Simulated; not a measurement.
The numbers below are computed, except where a source is named.
All-electron atom: Ta+ in [Xe] 4f14 5d3 6s1 (the NIST ground configuration). Code: a radial shooting solver on a logarithmic mesh with Libxc functionals. Model: Dirac Kohn-Sham, revPBE, spin-unpolarised, spherical densities, point nucleus; open shells fill j = l - 1/2 first.

Spin-orbit splittings of the eigenvalues, e(l+1/2) - e(l-1/2), with zeta = 2 splitting/(2l+1) and mean radii in bohr:

| shell | occ. | splitting (eV) | zeta (eV) | <r> j=l-1/2 | <r> j=l+1/2 |
|---|---|---|---|---|---|
| 2p | 6 | 1270 | 846.8 | 0.06487 | 0.07271 |
| 3p | 6 | 273.5 | 182.3 | 0.1942 | 0.2088 |
| 3d | 10 | 59.56 | 23.82 | 0.1829 | 0.1874 |
| 4p | 6 | 62.95 | 41.97 | 0.4645 | 0.4975 |
| 4d | 10 | 11.56 | 4.625 | 0.5164 | 0.5279 |
| 4f | 14 | 1.981 | 0.5660 | 0.6342 | 0.6452 |
| 5p | 6 | 8.709 | 5.806 | 1.222 | 1.328 |
| 5d | 3 | 0.6308 | 0.2523 | 2.072 | 2.151 |

The run behind this needed 0.21 s of wall time on one thread (processor not recorded).
